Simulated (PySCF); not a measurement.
Predicted microwave data (PBE0/pcSseg-1 in PySCF (dipole) on a GFN2-xTB geometry, gas phase) for one isomer of C6H12O2Si:

```
Rotational constants : A = 2920, B = 572.6, C = 525.9 MHz
Dipole components    : |μa| = 1.22 D, |μb| = 1.68 D, |μc| = 1.39 D
Inertial defect      : -94.71 u·Å²
κ                    : -0.96
```

Problem. Which candidate fits, each taken in the one conformer that was computed?
A. `[CH3:1][O:2][CH2:3][C@@H:4]1[CH2:5][C@:6]1([SiH3:7])[CH:8]=[O:9]` with C1–O2–C3–C4 71°, O2–C3–C4–C5 -105°, C5–C6–C8–O9 152°
B. `[CH3:1][C:2](=[O:3])[C@@:4]1([CH3:5])[CH2:6][C@@H:7]1[O:8][SiH3:9]` with C1–C2–C4–C5 6°, C6–C7–O8–Si9 98°
C. `[CH3:1][C@@H:2]1[CH2:3][C@@:4]([CH3:5])([C:6](=[O:7])[OH:8])[SiH2:9]1` with C3–C4–C6–O7 -151°, C4–C6–O8–H 177°, C1–C2–C3–C4 -135°, C2–C3–C4–C5 133°, C3–C4–Si9–C2 -9°, C1–C2–Si9–C4 129°
D. `[CH3:1][C:2](=[O:3])[C@@H:4]1[CH2:5][C@H:6]1[O:7][CH2:8][SiH3:9]` with C1–C2–C4–C5 -153°, C5–C6–O7–C8 160°, C6–O7–C8–Si9 -177°
E. `[CH3:1][C:2](=[O:3])[C@H:4]([CH3:5])[C:6](=[O:7])[CH2:8][SiH3:9]` with C1–C2–C4–C5 34°, C2–C4–C6–O7 93°, C4–C6–C8–Si9 -88°

Solution. D. It is CC(=O)[C@@H]1C[C@H]1OC[SiH3], a near-prolate asymmetric top, point group C1. The candidates at the same level (rigid rotor, commonest isotopes):

```
                          SMILES  A (MHz)  B (MHz)  C (MHz)  μa (D)  μb (D)  μc (D)  Δ (u·Å²)  point group                        rotor
      CC(=O)[C@H](C)C(=O)C[SiH3]     2187    831.0    752.2    0.31    0.64    1.29   -167.31           C1               asymmetric top
C[C@@H]1C[C@@](C)(C(=O)O)[SiH2]1     2261     1018    938.9    2.14    0.77    0.15   -181.68           C1               asymmetric top
    CC(=O)[C@@H]1C[C@H]1OC[SiH3]     2920    572.6    525.9    1.22    1.68    1.39    -94.71           C1  near-prolate asymmetric top
  CC(=O)[C@@]1(C)C[C@@H]1O[SiH3]     2912    712.4    657.6    0.76    2.04    0.19   -114.45           C1  near-prolate asymmetric top
     COC[C@@H]1C[C@]1([SiH3])C=O     2614    717.2    644.5    2.42    1.19    2.03   -113.82           C1  near-prolate asymmetric top
```

`COC[C@@H]1C[C@]1([SiH3])C=O` has B 25 % too high; `CC(=O)[C@H](C)C(=O)C[SiH3]` has B 45 % too high; `CC(=O)[C@@]1(C)C[C@@H]1O[SiH3]` has C 25 % too high; `C[C@@H]1C[C@@](C)(C(=O)O)[SiH2]1` has C 79 % too high. No structure here is proved a minimum.

Cost: 5 timed runs behind this (PBE0/pcSseg-1 NMR shielding; inputs of 21 atoms) took 55 s to 2.2 min of wall time each (median 1.7 min), on one thread of various Arm Neoverse and Intel Xeon processors. The hosts were shared, so the times are rough.
